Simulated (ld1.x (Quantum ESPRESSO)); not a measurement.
# PBE RRKJ dataset for Mn (Z = 25), scalar-relativistic all-electron reference.

manganese, norm-conserving RRKJ (Kleinman–Bylander form), made with ld1.x (Quantum ESPRESSO) 7.5 (PBE, scalar-relativistic). Core [Ne], reference 3s2 3p6 3d5 4s2 4p0. Waves: 3s (bound): rc 1.45 bohr; 3p (bound): rc 1.45 bohr; 3d (bound): rc 1.50 bohr. Local part: all-electron potential smoothed inside 1.10 bohr (lloc = -1). Core correction: none. rho0 = 0.001.

Occupied shells without a wave of their own: 4s. They enter only through the test configuration that unscreens the potential.

All-electron outer shells of the reference configuration (PBE, scalar-relativistic, ld1.x):

```csv
shell,level (eV),outermost node (bohr),outermost maximum (bohr)
2s,-743.95,0.08,0.23
2p,-630.19,–,0.19
3s,-85.88,0.34,0.74
3p,-54.59,0.31,0.75
3d,-6.77,–,0.76
4s,-5.11,1.05,2.51
4p,-1.37,1.16,3.43
```

Q: Does the generator finish with these settings?

A: Yes, a potential is produced.

Q: Estimate the cutoffs (Ry, on a coarse ladder) from which the occupation-weighted sum of valence levels, in a spherical-Bessel basis at the reference potential, stays within 10 and 1 mRy of its value at 400 Ry.

A: 80 Ry and 110 Ry.

Q: Does the potential have ghost states?

A: No extra level below or beside the all-electron valence levels (s, p, d, f tested).

Q: Tests: 3s2 3p6 3d5 4s1 4p0; 3s2 3p6 3d5 4s0 4p0; 3s2 3p6 3d4 4s0 4p0; 3s2 3p6 3d3 4s0 4p0; 3s2 3p6 3d5.5 4s1.5 4p0; 3s2 3p6 3d5 4s0 4p2; 3s2 3p6 3d5 4s1.5 4p0. Which has the largest error in its energy relative to the reference configuration, and how large is it?

A: 3s2 3p6 3d3 4s0 4p0, with +1499 meV (all-electron minus pseudo) on +107.30 eV.

Cost: the run behind this took 4.2 s of wall time on one thread (processor not recorded).
